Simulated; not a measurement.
Results of a calculation; reference values are marked as such.
Q: Fm26+, 74 electrons, occupied as [Xe] 4f14 5d6. Code: a radial shooting solver on a logarithmic mesh with Libxc functionals. Model: Dirac Kohn-Sham, PBE, spin-unpolarised, spherical densities, point nucleus; open shells are shared between the two j in proportion to 2j + 1.

Spin-orbit splittings of the eigenvalues, e(l+1/2) - e(l-1/2), with zeta = 2 splitting/(2l+1) and mean radii in bohr:

shell  occ.  splitting (eV)  zeta (eV)  <r> j=l-1/2  <r> j=l+1/2
2p        6            5857       3904      0.03948      0.05089
3p        6            1381      920.6       0.1207       0.1411
3d       10           264.8      105.9       0.1210       0.1269
4p        6               ?          ?       0.2748       0.3130
4d       10           67.51      27.00       0.3060       0.3168
4f       14           19.01      5.432       0.2978       0.3028
5p        6           110.7      73.80       0.5589       0.6224
5d        6           18.90      7.560       0.6513       0.6684

Estimate the 4p splitting.

A: 378.6 eV (zeta = 252.4 eV).

The run behind this took 0.18 s (wall time) on one thread (processor not recorded).
